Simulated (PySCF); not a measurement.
Unrelated species, one level of theory. Method used: PySCF 2.14.0, density-fitted response routines, TDDFT B3LYP/def2-SVPD, vertical, gas phase, core orbitals frozen in the response. Geometries: GFN2-xTB; one conformer of each isolated species. Triplets are in the Tamm–Dancoff approximation. 'Strongest' means the level of largest summed f among the lowest 8 singlets; it needn't be the same kind of state in each.

Task: Rank by computed lowest singlet excitation energy, lowest first.
A. `NP` (H4NP)
B. `C=C(F)/C=C\[SiH2]C#N` (C5H6FNSi)
C. `Cl[SiH]` (ClHSi) [singlet]
D. `O=[S@]1[C@H]2CC[C@@H]1CC2` (C6H10OS)
E. `C=CCCC(=S)OC` (C6H10OS)
F. `C[C@H]([SiH2]C#CC#N)F` (C5H6FNSi)

Result: C (2.64 eV), E (3.38 eV), F (4.86 eV), B (5.24 eV), D (5.69 eV), A (5.97 eV).

```csv
SMILES,S1 (eV),strongest (eV),f (S1),LUMO (eV),HOMO (eV),S1 mainly
[SiH]Cl,2.64,6.04,0.014,-3.16,-6.76,H→L (99%)
C=CCCC(=S)OC,3.38,5.62,0.000,-1.50,-6.26,H→L (100%)
C[C@@H](F)[SiH2]C#CC#N,4.86,7.26,0.000,-2.19,-8.36,H→L+1 (54%)
C=C(F)/C=C\[SiH2]C#N,5.24,5.24,0.570,-2.22,-7.41,H→L (95%)
O=[S@]1[C@H]2CC[C@@H]1CC2,5.69,5.69,0.025,0.14,-6.49,H→L+1 (97%)
NP,5.97,7.57,0.008,-0.12,-7.18,H-1→L (60%)
```

H and L stand for HOMO and LUMO.

Mean S1 by what the SMILES shows (count): a double or triple bond but no aromatic ring 4.79 eV (4); single bonds only 4.30 eV (2).

Timing: 6 timed runs behind this (TDDFT B3LYP/def2-SVPD; inputs of 3 to 18 atoms) took 1.1 to 83 s of wall time each (median 57 s), on one thread of Arm Neoverse N1 (where recorded). Some hosts were shared, so the times are rough.
